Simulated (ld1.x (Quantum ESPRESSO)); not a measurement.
## Cutoff test, Yb (Z = 70), RRKJ

| Item | Value |
| --- | --- |
| Element | ytterbium |
| Generator | ld1.x (Quantum ESPRESSO) 7.5 |
| Type | norm-conserving RRKJ (Kleinman–Bylander form) |
| Functional | PBE |
| Relativity | scalar-relativistic |
| Frozen core | [Kr] 4d10 |
| Valence charge | 24 |
| Reference configuration | 4f14 5s2 5p6 5d0 6s2 6p0 |
| Partial waves | 5s (bound): rc 1.75 bohr; 5d (bound, empty): rc 2.10 bohr; 4f (bound): rc 0.85 bohr; 5p (bound): rc 1.45 bohr |
| Local potential | the p channel |
| Core correction | a·sin(br)/r model core, default radius (core density twice the valence density) |
| rho0 | 0.001 |

Occupied shells without a wave of their own: 6s. They enter only through the test configuration that unscreens the potential, and ld1.x also counts them in the model core charge.

The pseudo-atom Hamiltonian at the reference potential is diagonalised in spherical Bessel functions j_l(qr) that vanish at 20 bohr, with q² up to the cutoff. All-electron valence levels (Ry): 5s -4.0368, 6s -0.2880, 5d -0.0489, 4f -0.2214, 5p -2.0154, 6p -0.0813.

Question: How do the lowest levels (Ry) of each channel move with the cutoff, and are there ghosts?

Answer:

```
cutoff (Ry)     s #1     s #2     s #3     d #1     f #1     p #1     p #2    p #3  Σ f·Δε (mRy)
          8  -3.5017  -0.2734   0.0030  -0.0134   0.0978  -1.7815  -0.0685  0.0541        6986.4
         25  -3.9299  -0.2919   0.0004  -0.0488   0.0978  -1.9657  -0.0793  0.0500        4988.0
         50  -4.0368  -0.2988  -0.0006  -0.0489   0.0978  -2.0129  -0.0815  0.0492        4477.1
        100  -4.0368  -0.2990  -0.0007  -0.0489   0.0978  -2.0154  -0.0816  0.0492        4462.1
        180  -4.0368  -0.2990  -0.0007  -0.0489   0.0978  -2.0154  -0.0816  0.0492        4461.2
        400  -4.0368  -0.2990  -0.0007  -0.0489  -0.2209  -2.0154  -0.0816  0.0492           0.0
```

Result: no extra level below or beside the all-electron valence levels (s, d, f, p tested); 10 mRy is reached at over 300 Ry and 1 mRy at over 300 Ry.

ld1.x takes every shell without a wave as core, so the model core holds the 6s electrons as well and exchange and correlation see them twice. This cancels in the reference configuration, but the file is broken for other ones, and its errors say nothing about a proper core correction. No test is counted, since the test run did not reproduce the reference configuration.

Cost: the calculation behind this took 4.6 s on one thread (processor not recorded).
